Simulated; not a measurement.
A geometry relaxed with B3LYP-D3(BJ)/def2-TZVP, charge 0, multiplicity 1:

```xyz
12

C     -0.2585     0.3089     0.2482
H     -2.1333    -0.2499     0.8890
H      1.9010    -0.8464     1.5653
H      2.4278     0.2993    -0.4933
H      1.2961    -1.8319    -0.5652
H     -0.2216     1.0588     1.0515
H      0.1793     1.5039    -1.3882
H     -1.4139     1.4552    -1.0233
Si     1.4306    -0.5648     0.1907
N     -1.2412    -0.6787     0.6675
N     -0.5666     0.8963    -1.0666
H     -1.3996    -1.3506    -0.0757
```

Question: Write the SMILES of this molecule.

Answer: `NC(N)[SiH3]`
